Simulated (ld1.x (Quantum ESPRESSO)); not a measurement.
PBE RRKJ dataset for thorium, scalar-relativistic all-electron reference.

Th (Z = 90), norm-conserving RRKJ (Kleinman–Bylander form), made with ld1.x (Quantum ESPRESSO) 7.5 (PBE, scalar-relativistic). Core [Xe] 4f14 5d10 6s2, reference 5f0 6p6 6d2 7s2 7p0. Waves: 7s (bound): rc 3.55 bohr; 6p (bound): rc 2.20 bohr; 5f (bound, empty): rc 0.35 bohr; 6d (bound): rc 3.80 bohr. Local part: the d channel. Core correction: none. rho0 = 0.01.

All-electron outer shells of the reference configuration (PBE, scalar-relativistic, ld1.x):

| shell | level (eV) | outermost node (bohr) | outermost maximum (bohr) |
| --- | --- | --- | --- |
| 5d | -90.90 | 0.44 | 0.83 |
| 6s | -45.89 | 0.81 | 1.42 |
| 6p | -23.33 | 0.93 | 1.67 |
| 7s | -4.41 | 1.82 | 3.53 |
| 5f | -3.80 | 0.46 | 1.15 |
| 6d | -3.08 | 1.13 | 2.43 |
| 7p | -1.25 | 2.27 | 4.89 |

Q: Is a potential produced?

A: No. ld1.x (Quantum ESPRESSO) 7.5 stopped with "compute_chi: n is too large": the Bessel-function wave could not be built (negative determinant in compute_phi), and the routine for χ then failed on it. The 5f radius of 0.35 bohr lies inside the outermost node of the all-electron wave at 0.46 bohr.

The run behind this lasted 0.14 s of wall time on one thread (processor not recorded).
